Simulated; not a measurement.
Q: These are the eigenvalues of the occupied orbitals of an atom or ion with whole-number occupations (hartree). All-electron calculation, scalar-relativistic Kohn-Sham, PBEsol, spin-unpolarised, spherical densities, finite nucleus; Fermi nuclear charge, rms radius of each element as measured or else 0.836 A^(1/3) + 0.57 fm. Program: a radial shooting solver on a logarithmic mesh with Libxc functionals.

| orbital | eigenvalue |
|---|---|
| 1s | -4149.083 |
| 2s | -774.1654 |
| 2p | -646.4114 |
| 3s | -196.1311 |
| 3p | -160.5444 |
| 3d | -129.0176 |
| 4s | -50.98314 |
| 4p | -39.34353 |
| 4d | -27.41460 |
| 4f | -14.70485 |
| 5s | -12.67115 |
| 5p | -9.08230 |
| 5d | -5.24165 |
| 6s | -3.34477 |
| 6p | -2.39725 |
| 7f | -0.43656 |

Which element is it, and in what charge state? The configuration may be excited.

A: Z = 91, protactinium, charge +4: Pa4+ in [Rn] 7f1. The list shows which subshells hold electrons but not how many an open one holds; the 1s level, -4149.1 hartree, gives Z - s = 91.1 by -(Z - s)^2/2, which with screening and relativity narrows Z to a few neighbours, and the depths of the outer levels then fix element, charge and occupations together.

Timing: the run behind this needed 0.18 s of wall time on one thread (processor not recorded).
